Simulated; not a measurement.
Born–Oppenheimer molecular dynamics of CH₉AlN₂O (14 atoms, charge 0, multiplicity 1). It starts at the highest image of a converged band. Of that band: A vibrational analysis at the climbing image gives one clearly imaginary mode, 1041i cm⁻¹: a first-order saddle point. Another band between the same ends, with other settings, climbed to 0.34 eV only, so this may not be the lowest route.

These are results of an electronic-structure code, RKS PBE-D4/6-31G*, not measurements.

```yaml
ensemble: NVE (velocity Verlet)
time_step: 0.5 fs
steps_asked: 200
starting_velocities_drawn_for: 100 K
seed: 6088
```

First frame:

```xyz
14
Properties=species:S:1:pos:R:3
Al -0.499 -0.613 -0.224
H 0.967 -1.373 -0.973
N -1.864 -1.068 -1.291
N -0.734 -0.580 1.559
H 1.154 -0.306 -0.998
O 0.672 0.803 -0.729
C 1.421 1.537 0.251
H -1.751 -1.389 -2.251
H -2.828 -0.786 -1.123
H -1.282 -1.298 2.032
H -0.103 -0.139 2.225
H 2.128 2.211 -0.260
H 0.727 2.139 0.861
H 1.992 0.862 0.920
```

Problem. How far do the bonds stretch over the last three quarters of this one trajectory? (Pairs bonded in most of those frames.)

Solution. 
```json
{"bond": "Al1–H2", "mean (Å)": "1.626", "spread (Å)": "0.031", "shortest": "1.58", "longest": "1.74"}
{"bond": "Al1–N3", "mean (Å)": "1.809", "spread (Å)": "0.014", "shortest": "1.79", "longest": "1.83"}
{"bond": "Al1–N4", "mean (Å)": "1.822", "spread (Å)": "0.016", "shortest": "1.80", "longest": "1.85"}
{"bond": "N3–H8", "mean (Å)": "1.019", "spread (Å)": "0.008", "shortest": "1.01", "longest": "1.03"}
{"bond": "N3–H9", "mean (Å)": "1.020", "spread (Å)": "0.009", "shortest": "1.01", "longest": "1.04"}
{"bond": "N4–H10", "mean (Å)": "1.023", "spread (Å)": "0.015", "shortest": "1.00", "longest": "1.04"}
{"bond": "N4–H11", "mean (Å)": "1.022", "spread (Å)": "0.010", "shortest": "1.01", "longest": "1.04"}
{"bond": "H5–O6", "mean (Å)": "0.985", "spread (Å)": "0.015", "shortest": "0.96", "longest": "1.02"}
{"bond": "O6–C7", "mean (Å)": "1.453", "spread (Å)": "0.021", "shortest": "1.42", "longest": "1.49"}
{"bond": "C7–H12", "mean (Å)": "1.104", "spread (Å)": "0.008", "shortest": "1.09", "longest": "1.12"}
{"bond": "C7–H13", "mean (Å)": "1.099", "spread (Å)": "0.002", "shortest": "1.10", "longest": "1.10"}
{"bond": "C7–H14", "mean (Å)": "1.106", "spread (Å)": "0.003", "shortest": "1.10", "longest": "1.11"}
```

Mean temperature of the second half: 232 K. The conserved energy stayed within 0.051 meV per atom of its start (net change 0.017 meV per atom), so the integration is sound. The kinetic energy rose, since the run started high on the potential surface and went downhill. A run of 0.1 ps of so small a system gives no equilibrium averages. The orbitals stay closed-shell, which can raise the energy where a bond breaks towards radicals; this wasn't checked here.

Run time: 8.4 min on 2 threads of Arm Neoverse V1 (shared host), peak memory 0.14 GiB.
